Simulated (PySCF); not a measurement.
Correlation energy of Bk³⁺ (berkelium, charge +3)

[Rn] 5f8, high-spin 7F determinant. All numbers are calculated (PySCF 2.14, the spin-free X2C one-electron Hamiltonian (Gaussian nucleus), in cc-pVDZ-X2C (9s8p6d4f1g, 100 functions)). Frozen: [Xe] 4f14 5d10; 16 electrons correlated.

MP2 pair energies summed by pair of shells (mhartree):

| pair | energy | share (%) |
| --- | --- | --- |
| 5f-6p | -191.65 | 40.0 |
| 5f-5f | -129.82 | 27.1 |
| 6p-6p | -98.78 | 20.6 |
| 5f-6s | -30.67 | 6.4 |
| 6s-6p | -24.33 | 5.1 |
| 6s-6s | -3.93 | 0.8 |

Total MP2 correlation energy: -479.19 mhartree.

Same-spin part -205.40 and opposite-spin part -273.80 mhartree; SCS-MP2 scales them by 1/3 and 6/5 to -397.02 mhartree.
